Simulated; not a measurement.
Geometry optimisation, RHF/def2-mTZVP.

Input file:

```yaml
crystal:
  periodic: [false, false, false]
  atoms:
    - { symbol: C, position_ang: [-0.308, -2.2404, 0.5691] }
    - { symbol: Ge, position_ang: [0.9089, -0.7408, 0.345] }
    - { symbol: "N", position_ang: [-0.0398, 0.8238, -0.1352] }
    - { symbol: C, position_ang: [0.3504, 1.4974, -1.3943] }
    - { symbol: C, position_ang: [-0.9826, 1.3389, 0.7667] }
    - { symbol: O, position_ang: [-1.6265, 2.4093, 0.5033] }
    - { symbol: H, position_ang: [-0.8749, -2.3483, -0.3923] }
    - { symbol: H, position_ang: [-1.0406, -1.9254, 1.3533] }
    - { symbol: H, position_ang: [0.1922, -3.1061, 0.8703] }
    - { symbol: H, position_ang: [1.6662, -0.5099, 1.7056] }
    - { symbol: H, position_ang: [1.9229, -1.1076, -0.7397] }
    - { symbol: H, position_ang: [0.24171, 0.80359, -2.2345] }
    - { symbol: H, position_ang: [1.54546, 1.70223, -1.24835] }
    - { symbol: H, position_ang: [-0.12247, 2.40379, -1.52255] }
    - { symbol: H, position_ang: [-1.1818, 0.827, 1.7261] }
basis:
  gaussian: { orbitals: def2-mTZVP }
hamiltonian:
  xc: hf
relax:
  f_tol: 0.015
  max_steps: 40
output:
  orbitals: {}
```

Command:

```bash
$ dft run input.yaml --threads 2 --pin off --max-ram 3072MiB --backend cpu --events-out ev --progress --plain --runs-dir out
```

Q: Where does it end, and by what steps?

A: The run ended unconverged. After 39 steps the energy has fallen by 1.086 eV; H13 moved furthest, 1.26 Å.

| step | energy less start (eV) | largest force component (eV/Å) | accepted |
| --- | --- | --- | --- |
| 0 | 0.0000 | 4.957 | yes |
| 2 | -1.0201 | 0.568 | yes |
| 4 | -1.0273 | 0.286 | yes |
| 6 | -1.0370 | 0.089 | yes |
| 8 | -1.0405 | 0.240 | yes |
| 10 | -1.0452 | 0.174 | yes |
| 12 | -1.0514 | 0.575 | yes |
| 14 | -1.0652 | 0.218 | yes |
| 16 | -1.0700 | 0.084 | yes |
| 18 | -1.0740 | 0.120 | yes |
| 20 | -1.0756 | 0.083 | yes |
| 22 | -1.0761 | 0.058 | yes |
| 24 | -1.0763 | 0.018 | yes |
| 26 | -1.0764 | 0.044 | yes |
| 28 | -1.0765 | 0.022 | yes |
| 30 | -1.0651 | 0.516 | no |
| 32 | -1.0776 | 0.033 | yes |
| 34 | -1.0795 | 0.034 | yes |
| 36 | -1.0772 | 0.378 | no |
| 38 | -1.0839 | 0.056 | yes |
| 39 | -1.0863 | 0.125 | yes |

```xyz
15
Properties=species:S:1:pos:R:3
C -0.150 -2.236 0.120
Ge 0.862 -0.672 0.715
N 0.058 0.885 0.084
C -0.016 1.117 -1.356
C -0.552 1.781 0.894
O -1.148 2.757 0.542
H -0.186 -2.287 -0.961
H -1.165 -2.202 0.492
H 0.313 -3.147 0.481
H 0.891 -0.551 2.244
H 2.290 -0.700 0.147
H -0.848 0.578 -1.803
H 0.904 0.789 -1.830
H -0.151 2.171 -1.549
H -0.451 1.544 1.953
```

Time of the run: 2.7 min on 2 threads of Arm Neoverse V2 (shared host), peak memory 0.49 GiB.
